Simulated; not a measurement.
Results of a calculation; reference values are marked as such.
The francium ion Fr+, configuration [Rn]. Level of theory: scalar-relativistic Kohn-Sham, LB94 model potential, spin-unpolarised, spherical densities, finite nucleus; Fermi nuclear charge, rms radius 5.6951 fm (a radial shooting solver on a logarithmic mesh with Libxc functionals).

Radial electron density D(r) = 4 pi r^2 rho(r):

r (bohr),D(r) (e/bohr)
0.001286,23.28
0.001771,35.07
0.002419,50.65
0.003332,70.69
0.004588,92.87
0.006319,112.6
0.008701,123.2
0.01198,120.6
0.0165,110.9
0.02273,113.6
0.03105,140.2
0.04275,167.2
0.05888,154.4
0.08108,132.5
0.1117,153.9
0.1538,144.9
0.2118,96.44
0.2916,108.1
0.3984,92.23
0.5487,44.34
0.7556,31.75
1.041,19.87
1.433,9.423
1.973,5.511
2.718,2.361
3.742,0.4783
5.113,0.03693
7.041,0.0006588

D(r) has 4 maxima, at r = 0.00958, 0.0456, 0.127, 0.321 bohr, and minima at 0.0189, 0.0811, 0.228 bohr, inside which lie 1.87, 10.93, 30.09 electrons.

Cost: the calculation behind this took 9 s of wall time on one thread (processor not recorded).
